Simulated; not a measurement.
BBr2, charge +1, singlet, geometry from GFN2-xTB (a state made from the parent by changing its charge); CASSCF(4,6)/6-31G.

The input:
Input:
```yaml
crystal:
  periodic: [false, false, false]
  atoms:
    - {symbol: Br, position_ang: [-0.00000000, -0.00000000, -1.74085431]}
    - {symbol: B, position_ang: [0.00000000, 0.00000000, 0.00000000]}
    - {symbol: Br, position_ang: [0.00000000, 0.00000000, 1.74085431]}
basis:
  gaussian:
    orbitals: 6-31G
hamiltonian:
  xc: hf
total_charge: 1
magnetization: {spin_polarized: false}
correlation: {active_space: {window: {electrons: 4, orbitals: 6}}}
```

Output, abridged:

```
Functional definition: HF
644 factors; integrals over basis functions are off by at most 1.7e-4 eV
mean field evaluation 1: about -140640.4607 eV, gradient 2.0e1 eV
mean field evaluation 2: about -140640.4703 eV, gradient 2.0e1 eV
mean field evaluation 4: about -140641.7828 eV, gradient 1.5e0 eV
mean field evaluation 8: about -140641.7926 eV, gradient 6.6e-6 eV
mean field -140641.79257732 eV, -5168.4905467854 hartree, gradient 1.3e-6 eV, S^2 0.000000; 0 other end points of the search recorded, 0 dependent functions left out
reference -140641.79257732 eV, -5168.4905467854 hartree; 37, 37 occupied and 30, 30 virtual orbitals, 644 factors
state -140642.60932781 eV, -5168.5205618126 hartree
1 active orbitals were swapped for others, from the solution at -140642.57886041 eV, -5168.5194421563 hartree to that at -140642.60932781 eV, -5168.5205618126 hartree; typed "places" are swapped only where nearly empty or full, and so, without "given_window_search", are "orbital_numbers", "shells" and a window whose orbitals a file names under [Active]
Total energy: -140642.60932781 eV, -5168.5205618126 hartree
```
